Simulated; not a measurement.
`N[SiH2][SiH](O)F` + `CB(Cl)Br` → `O[SiH](F)[SiH2]Br` + `CB(N)Cl`  (redistribution)

Calculated with an electronic-structure code (gas phase, PBE0-D4/def2-TZVP geometries, no zero-point term in ΔE). CBS: MP2 limit from def2 TZ/QZ plus the TZ coupled-cluster correction, frozen cores. This one scheme is used for every species. DFT in def2-TZVPP. For Br outer-core shells are correlated without core-valence functions, which leaves a few kJ/mol of doubt a bond. Scalar relativity is left out up to krypton. Each species was taken in one conformer, which may not be the lowest.

`N[SiH2][SiH](O)F`:

```xyz
11

N    -1.537    0.666    0.182
Si   -0.668   -0.836    0.327
Si    1.536   -0.203   -0.206
O     1.419    1.382   -0.605
F     2.054   -1.068   -1.451
H    -1.383    1.372    0.888
H    -2.520    0.622   -0.040
H    -0.784   -1.513    1.655
H    -1.240   -1.750   -0.697
H     2.590   -0.319    0.828
H     0.534    1.647   -0.881
```

`CB(Cl)Br`:

Cartesian coordinates in Å:
```
C -0.731 0.108 -0.212
B 0.718 -0.123 0.291
Cl 1.073 -0.587 1.935
Br 2.196 0.095 -0.911
H -1.481 -0.021 0.568
H -0.824 1.111 -0.638
H -0.950 -0.584 -1.032
```

`O[SiH](F)[SiH2]Br`:

```xyz
9

O     0.622   -1.744    0.709
Si   -0.561   -0.964   -0.096
F    -0.595   -1.389   -1.637
Si   -0.106    1.342   -0.038
Br    2.134    1.441   -0.092
H     1.514   -1.396    0.623
H    -1.842   -1.393    0.507
H    -0.620    2.111   -1.198
H    -0.545    1.991    1.222
```

`CB(N)Cl`:

Z-matrix (Å, degrees):
```
C
B 1 1.563
H 1 1.094 2 110.4
H 1 1.093 2 113.2 3 -121.5
H 1 1.094 2 110.4 3 117.0
N 2 1.389 1 124.0 3 121.5
Cl 2 1.786 1 119.1 3 -58.5
H 6 1.005 2 123.0 1 180.0
H 6 1.005 2 122.4 1 0.0
```

```json
{"species": "`N[SiH2][SiH](O)F`", "PBE energy (Eh)": "-812.12933"}
{"species": "`CB(Cl)Br`", "PBE energy (Eh)": "-3098.56800"}
{"species": "`O[SiH](F)[SiH2]Br`", "PBE energy (Eh)": "-3330.00905"}
{"species": "`CB(N)Cl`", "PBE energy (Eh)": "-580.72886"}
```

(1) Work out ΔE.

Largest T1 diagnostic among the species: 0.012.

Results:

(1) ΔE = (-3330.00905) + (-580.72886) − (-812.12933) − (-3098.56800) = -0.04058 Eh = -25.5 kcal/mol. CCSD(T)/CBS gives -25.5 kcal/mol.

In def2-TZVPP, CCSD(T) changes the Hartree–Fock value by +3.5 kcal/mol (the triples alone add +0.6 kcal/mol) and MP2 changes it by +3.8 kcal/mol. From PBE to PBE0 (25 % exact exchange), in def2-TZVPP and without D4, ΔE moves by −1.0 kcal/mol.

Wall times of runs on species here (7 to 11 atoms): PBE0-D4/def2-TZVPP single point (4 runs), 2.4 to 4.9 s each on 2 to 4 threads; PBE0-D4/def2-TZVP relaxation (4 runs), 18 to 53 s each on 2 to 4 threads; CCSD(T)/def2-TZVPP single point (4 runs), 8 s to 4.4 min each on 2 to 4 threads, plus one NVIDIA H100 GPU for 2 of the runs; PBE0-D4/def2-TZVP vibrational analysis (3 runs), 91 s to 3.1 min each on 2 to 4 threads. They ran on AMD EPYC 7R13 or Arm Neoverse V2 (where recorded). Some hosts and some GPUs were shared with other jobs. The program was a development build.
